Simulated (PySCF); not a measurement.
Isomers of C6H8O. Level of theory: TDDFT wB97X-D/def2-SVPD, vertical, gas phase, core orbitals frozen in the response in PySCF. Geometries: GFN2-xTB; one conformer of each isolated species. Triplets are in the Tamm–Dancoff approximation.

A. `OCC/C=C\C#C`
B. `CCc1ccco1`
C. `CCCC#CC=O`

Lowest singlet levels (six at most, fewer where fewer were computed) with oscillator strengths:

1. 6.13 eV (f 0.256); 6.52 eV (f 0.003); 7.00 eV (f 0.011); 7.23 eV (f 0.032); 7.59 eV (f 0.005); 7.84 eV (f 0.037); T1 4.07 eV
2. 3.95 eV (f 0.000); 4.75 eV (f 0.000); 5.71 eV (f 0.181); 6.99 eV (f 0.000); 7.56 eV (f 0.006); 7.94 eV (f 0.034); T1 3.40 eV
3. 5.51 eV (f 0.092); 5.66 eV (f 0.195); 6.29 eV (f 0.001); 6.59 eV (f 0.006); 7.13 eV (f 0.003); 7.56 eV (f 0.181); T1 3.59 eV

Question: Match each spectrum to its molecule.

Answer: 1 = B, 2 = C, 3 = A.
- A: S1 at 5.51 eV, HOMO→LUMO (37%), HOMO-2→LUMO (34%), HOMO-1→LUMO (22%); Löwdin shares by element: HOMO carbon 78% or more (atoms not listed hold the other 22%); LUMO carbon 79% or more (atoms not listed hold the other 21%); HOMO -8.88 and LUMO 0.71 eV.
- B: S1 at 6.13 eV, HOMO→LUMO (90%); Löwdin shares by element: HOMO carbon 80% or more (atoms not listed hold the other 20%); LUMO carbon 41% or more, oxygen 15% (atoms not listed hold the other 44%); HOMO -8.10 and LUMO 2.10 eV.
- C: S1 at 3.95 eV, HOMO→LUMO (96%); Löwdin shares by element: HOMO oxygen 68%, carbon 22% or more, hydrogen 8% or more; LUMO carbon 61% or more, oxygen 27%; HOMO -9.83 and LUMO -0.03 eV.

Time and hardware: 3 timed runs behind this (TDDFT wB97X-D/def2-SVPD; inputs of 15 atoms) took 27 to 51 s of wall time each, on one thread of Intel Xeon Platinum 8259CL (where recorded). Some hosts were shared with other jobs, which can slow a run.
